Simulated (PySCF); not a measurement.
Al(Cl)3(OH2) (AlCl3H2O), SMILES O.[Cl][Al]([Cl])[Cl] (of its parts, which are bonded in the computed structure), neutral, multiplicity 1. Atoms are numbered in the order given.

```xyz
7

Al     0.0266    -0.0548     0.0000
Cl     0.1679    -2.1548     0.0000
Cl     0.4765     0.9593     1.8149
Cl     0.4765     0.9593    -1.8149
O     -1.8935     0.3685     0.0000
H     -2.1267     0.8910    -0.7878
H     -2.1267     0.8910     0.7878
```
Charge 0, spin multiplicity 1.

Geometry optimised at B3LYP-D3(BJ)/def2-SVP. The structure was generated by enumeration; whether it is a known compound was not checked.

Level of theory: PySCF with TDA-PBE/def2-SVPD.

Vertical excitations.  State labels are in the subgroup Cs.

Computed UV-visible absorptions:
```json
[
 {"state": "S1", "symmetry": "A\"", "energy (eV)": "5.46", "λ (nm)": "227", "f": "0.000", "main pairs": "HOMO→LUMO 100 %"},
 {"state": "S2", "symmetry": "A'", "energy (eV)": "5.78", "λ (nm)": "215", "f": "0.001", "main pairs": "HOMO−1→LUMO 100 %"},
 {"state": "S3", "symmetry": "A\"", "energy (eV)": "5.93", "λ (nm)": "209", "f": "0.008", "main pairs": "HOMO−2→LUMO 99 %"},
 {"state": "S4", "symmetry": "A\"", "energy (eV)": "6.13", "λ (nm)": "202", "f": "0.011", "main pairs": "HOMO−3→LUMO 98 %"},
 {"state": "S5", "symmetry": "A'", "energy (eV)": "6.13", "λ (nm)": "202", "f": "0.028", "main pairs": "HOMO−4→LUMO 99 %"},
 {"state": "S6", "symmetry": "A'", "energy (eV)": "6.41", "λ (nm)": "193", "f": "0.131", "main pairs": "HOMO−5→LUMO 97 %"},
 {"state": "S7", "symmetry": "A\"", "energy (eV)": "6.75", "λ (nm)": "184", "f": "0.001", "main pairs": "HOMO→LUMO+1 100 %"},
 {"state": "S8", "symmetry": "A'", "energy (eV)": "7.15", "λ (nm)": "173", "f": "0.025", "main pairs": "HOMO−1→LUMO+1 85 %"},
 {"state": "S9", "symmetry": "A\"", "energy (eV)": "7.32", "λ (nm)": "169", "f": "0.048", "main pairs": "HOMO−2→LUMO+1 66 %, HOMO−3→LUMO+1 21 %, HOMO−7→LUMO 10 %"},
 {"state": "S10", "symmetry": "A'", "energy (eV)": "7.33", "λ (nm)": "169", "f": "0.012", "main pairs": "HOMO−6→LUMO 78 %, HOMO−4→LUMO+1 14 %"},
 {"state": "T1", "symmetry": "A\"", "energy (eV)": "5.41", "λ (nm)": "229", "f": "0", "main pairs": "HOMO→LUMO 100 %"},
 {"state": "T2", "symmetry": "A'", "energy (eV)": "5.71", "λ (nm)": "217", "f": "0", "main pairs": "HOMO−1→LUMO 100 %"},
 {"state": "T3", "symmetry": "A\"", "energy (eV)": "5.85", "λ (nm)": "212", "f": "0", "main pairs": "HOMO−2→LUMO 99 %"},
 {"state": "T4", "symmetry": "A\"", "energy (eV)": "6.01", "λ (nm)": "206", "f": "0", "main pairs": "HOMO−3→LUMO 99 %"}
]
```
Triplets are in the Tamm–Dancoff approximation.
